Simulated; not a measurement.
One change: `C[O][Ga]([F])[F]` becomes `C[Se][Ga]([F])[F]`.

PBE0-D4/def2-TZVP geometries, multiplicity 1. Each molecule was computed in one conformer, which needn't be the lowest.

Scalar relativity is left out up to krypton.

```tsv
property	`C[O][Ga]([F])[F]`
HOMO–LUMO gap (B3LYP/def2-TZVPP) / eV	6.44
LUMO energy (ωB97M-V/def2-TZVPP) / eV	0.25
HOMO energy (ωB97M-V/def2-TZVPP) / eV	-11.15
HOMO–LUMO gap (PBE/def2-TZVPP) / eV	4.49
HOMO energy (PBE/def2-TZVPP) / eV	-7.17
LUMO energy (PBE0/def2-TZVPP) / eV	-1.68
```

Give the same properties after the change, and the shifts. (Estimate.)

The calculation gave: 
| property | `C[Se][Ga]([F])[F]` | shift |
| --- | --- | --- |
| HOMO–LUMO gap (B3LYP/def2-TZVPP) / eV | 5.46 | -0.98 |
| LUMO energy (ωB97M-V/def2-TZVPP) / eV | 0.33 | 0.08 |
| HOMO energy (ωB97M-V/def2-TZVPP) / eV | -9.70 | 1.45 |
| HOMO–LUMO gap (PBE/def2-TZVPP) / eV | 3.95 | -0.54 |
| HOMO energy (PBE/def2-TZVPP) / eV | -6.40 | 0.77 |
| LUMO energy (PBE0/def2-TZVPP) / eV | -1.53 | 0.15 |

With PBE0 the HOMO rises by 1.18 eV and the LUMO rises by 0.15 eV, so the gap narrows by about 1.03 eV. PBE moves the HOMO by 0.77 eV and ωB97M-V by 1.45 eV.

B3LYP here is the variant with VWN-RPA as its local correlation; programs differ in this.

Spin–orbit coupling is left out; it splits and shifts lone-pair levels of the heavy atoms by tenths of an eV.

Positive LUMOs are unbound, so they and the gaps depend on the basis.

Wall-clock times of runs on species here (8 atoms): PBE0-D4/def2-TZVPP single point (2 runs), 4.6 to 7 s each; B97M-V/def2-TZVPP single point (2 runs), 13 to 15 s each; wB97M-V/def2-TZVPP single point (2 runs), 16 to 22 s each; PBE0-D4/def2-TZVP relaxation (2 runs), 43 s to 2 min each; PBE0-D4/def2-TZVP vibrational analysis (2 runs), 3 to 5.2 min each. They ran on 4 threads of Arm Neoverse V1 (where recorded). Some hosts were shared, and the program was a development build.
